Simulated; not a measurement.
Reactions of CH₅FOSi₂ (`O=C[SiH](F)[SiH3]`).

Gas-phase electronic energies from the program, PBE0-D4/def2-TZVP geometries. CCSD(T)/CBS adds triple-zeta CCSD(T) − MP2 to the extrapolated MP2 energy (def2 sets, frozen cores). This one scheme is used for every species. For Ga, Ge, Sc, Se outer-core shells are correlated without core-valence functions, which leaves a few kJ/mol of doubt a bond. Scalar relativity is left out up to krypton. One conformer a species, not always the lowest. Close contacts that the SMILES don't draw, and that count in the energies: H···Al 1.98 Å in `[CH3][AlH][SiH2]S[SiH3]`.

| reaction | HF/CBS(def2) (eV) | MP2/CBS(def2) (eV) |
| --- | --- | --- |
| `O=C[SiH](F)[SiH3]` + `CB(C)N` → `CB(C)N[SiH3]` + `O=C[SiH2]F` | -0.58 | -0.52 |
| `O=C[SiH](F)[SiH3]` + `[GeH3][SeH]` → `[SiH3][Se][GeH3]` + `O=C[SiH2]F` | -0.77 | -0.86 |
| `O=C[SiH](F)[SiH3]` + H₂ → `F[SiH2][SiH3]` + `C=O` | -0.65 | -0.33 |
| `O=C[SiH](F)[SiH3]` + `[NH2][Sc]([OH])[OH]` → `[NH2][Sc]([OH])[O][SiH3]` + `O=C[SiH2]F` | -1.53 | -1.28 |
| `O=C[SiH](F)[SiH3]` + `[OH][Ga]([OH])[OH]` → `[OH][Ga]([OH])[O][SiH3]` + `O=C[SiH2]F` | -1.40 | -1.13 |
| `O=C[SiH](F)[SiH3]` + `OCF` → `O=CC(O)F` + `F[SiH2][SiH3]` | -0.14 | -0.10 |
| `O=C[SiH](F)[SiH3]` + `OCS` → `O=COCS` + `F[SiH2][SiH3]` | -0.77 | -0.66 |
| `O=C[SiH](F)[SiH3]` + `[CH3][AlH][SiH2]S` → `[CH3][AlH][SiH2]S[SiH3]` + `O=C[SiH2]F` | -0.66 | -1.00 |
| `O=C[SiH](F)[SiH3]` + `[OH][GeH2][O][SiH3]` → `[SiH3][O][GeH2][O][SiH3]` + `O=C[SiH2]F` | -1.37 | -1.15 |

Problem. Give the CCSD(T)/CBS values in the same order. (An estimate is asked.)

Solution. Computed: -0.44, -0.74, -0.36, -1.21, -1.05, -0.10, -0.63, -0.87, -1.07 eV.

Largest T1 diagnostic: 0.016, for `[NH2][Sc]([OH])[OH]`.

Wall times of runs on species here (2 to 15 atoms): PBE0-D4/def2-TZVP relaxation (21 runs), 0.15 to 85 s each on 2 to 8 threads, plus one NVIDIA H100 GPU for 2 of the runs; PBE0-D4/def2-TZVP vibrational analysis (17 runs), 0.15 s to 4.8 min each on 2 to 8 threads, plus one NVIDIA H100 GPU for one of the runs. They ran on various AMD EPYC, Arm Neoverse and Intel Xeon processors (where recorded). Some hosts and some GPUs were shared with other jobs. The program was a development build.
